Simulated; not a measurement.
All-electron atom: Fr XV in [Kr] 4d10 4f14 5s2 5p5 5d6 (not the ground configuration). All-electron calculation, non-relativistic Kohn-Sham, PBE, spin-polarised, spherical densities, point nucleus; open shells are filled with parallel spins first (spin-orbit coupling, left out, can overturn this in heavy ions); relativity is left out, which matters for an element this heavy. Program: a radial shooting solver on a logarithmic mesh with Libxc functionals.

Normalised radial functions P(r) = r R(r), r in bohr:

r            5p up  5p down
0.0008699   0.0012   0.0012
0.001308    0.0027   0.0027
0.001952    0.0058   0.0059
0.002935    0.0126   0.0127
0.004413    0.0268   0.0269
0.006637    0.0549   0.0551
0.009901    0.1055   0.1058
0.01489     0.1896   0.1902
0.02239     0.2991   0.3002
0.03367     0.3754   0.3767
0.05023     0.2859   0.2869
0.07554    -0.0861  -0.0866
0.1136     -0.5011  -0.5029
0.1708     -0.2713  -0.2717
0.2548      0.5708   0.5735
0.3832      0.5456   0.5449
0.5763     -0.7640  -0.7711
0.8667     -1.2980  -1.2938
1.293      -0.5675  -0.5688
1.944      -0.0665  -0.0687
2.924      -0.0013  -0.0014

5p up: eigenvalue -368.34 eV, 3 radial nodes at r = 0.0701, 0.196, 0.463 bohr, <r> = 0.841 bohr, 90 % of the charge inside 1.18 bohr. 5p down: eigenvalue -362.10 eV, 3 radial nodes at r = 0.0701, 0.196, 0.462 bohr, <r> = 0.841 bohr, 90 % of the charge inside 1.19 bohr.

The run behind this took 0.18 s (wall time) on one thread (processor not recorded).
